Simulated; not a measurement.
`S[CH2][ZnH]` + CH₃OH → `CO[CH2][ZnH]` + H₂S at 298.15 K and 1 bar (substitution at a C–S bond).

Calculated with an electronic-structure code (gas phase, PBE0-D4/def2-TZVP geometries, no zero-point term in ΔE). CCSD(T)/CBS adds triple-zeta CCSD(T) − MP2 to the extrapolated MP2 energy (def2 sets, frozen cores). This one scheme is used for every species. Scalar relativity is left out up to krypton. One conformer a species, not always the lowest.

```tsv
species	CCSD(T)/CBS energy (Eh)	H − E (kJ/mol)	S (J/(mol·K))
`S[CH2][ZnH]`	-2216.58625	126.5	311.1
CH₃OH	-115.61712	146.3	238.2
`CO[CH2][ZnH]`	-1933.21491	215.4	325.6
H₂S	-398.97279	49.9	205.7
```

H − E and S are ideal-gas, rigid-rotor, harmonic terms from PBE0-D4/def2-TZVP, for one conformer and one mirror image of each species. 1 Eh = 2625.50 kJ/mol, R = 8.31446 J/(mol·K).

Task: By hand: ΔE, ΔH, ΔS and ΔG.

Result: ΔE = (-1933.21491) + (-398.97279) − (-2216.58625) − (-115.61712) = 0.01567 Eh = 41.1 kJ/mol. Δ(H − E) = 215.4 + 49.9 − 126.5 − 146.3 = -7.5, so ΔH = 33.6 kJ/mol. ΔS = 325.6 + 205.7 − 311.1 − 238.2 = -18.0 J/(mol·K). ΔG = 33.6 − 298.15 × (-18.0)/1000 = 39.0 kJ/mol.

Task: By hand: the equilibrium constant, and the temperature at which ΔG would vanish if ΔH and ΔS stayed fixed.

Result: log₁₀ K = −ΔG/(RT ln 10) = -6.8. ΔH and −TΔS have one sign here, so there is no such temperature.

ΔH outweighs TΔS. A doubt of 5 kJ/mol in ΔE shifts log₁₀ K by 0.9 here. Other conformers and mirror images would add mixing entropy, several J/(mol·K) or more a flexible species. These are equilibria of isolated gas molecules and say nothing of rates. Largest T1 diagnostic: 0.014 (customary marks: 0.02 for closed shells, 0.045 for open ones).

Wall times of runs on species here (3 to 10 atoms): PBE0-D4/def2-TZVP relaxation (4 runs), 0.6 to 29 s each; PBE0-D4/def2-TZVP vibrational analysis (4 runs), 2.9 s to 1.9 min each. They ran on 2 to 4 threads of Arm Neoverse V1 or Arm Neoverse V2 (where recorded). Some hosts were shared, and the program was a development build.
